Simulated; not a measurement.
The numbers below are computed, except where a source is named.
The lawrencium ion Lr13+, configuration [Rn] 5f4. Code: a radial shooting solver on a logarithmic mesh with Libxc functionals. Model: scalar-relativistic Kohn-Sham, SCAN, spin-polarised, spherical densities, finite nucleus; open shells are filled with parallel spins first (spin-orbit coupling, left out, can overturn this in heavy ions); meta-GGA in the generalised Kohn-Sham scheme; Fermi nuclear charge, rms radius 5.95 fm (estimated from 0.836 A^(1/3) + 0.57 fm).

Unscreened Slater integrals over Kohn-Sham orbitals (hartree). They are taken over the spin-up orbitals.

F0(6p,6p): 0.75772
F2(6p,6p): 0.42012
F0(6p,5f): 0.86924
F2(6p,5f): 0.37377
G2(6p,5f): 0.17406
G4(6p,5f): 0.14378
F0(6p,6s): 0.80436
G1(6p,6s): 0.50855
F0(6p,5d): 0.89980
F2(6p,5d): 0.33664
G1(6p,5d): 0.094171
G3(6p,5d): 0.095004
F0(5f,5f): 1.1392
F2(5f,5f): 0.59028
F4(5f,5f): 0.39757
F6(5f,5f): 0.29707
F0(5f,6s): 0.96012
G3(5f,6s): 0.24474
F0(5f,5d): 1.2247
F2(5f,5d): 0.62837
F4(5f,5d): 0.42273
G1(5f,5d): 0.77804
G3(5f,5d): 0.49233
G5(5f,5d): 0.35637
F0(6s,6s): 0.86760
F0(6s,5d): 1.0026
G2(6s,5d): 0.17413
F0(5d,5d): 1.3370
F2(5d,5d): 0.70960
F4(5d,5d): 0.48792

Derived for the open shells (J is the average intra-shell exchange parameter used in DFT+U). 5f: F4/F2 = 0.674, F6/F2 = 0.503, J = (286 F2 + 195 F4 + 250 F6)/6435 = 0.04982 hartree.

Timing: the calculation behind this took 0.37 s (wall time) on one thread (processor not recorded).
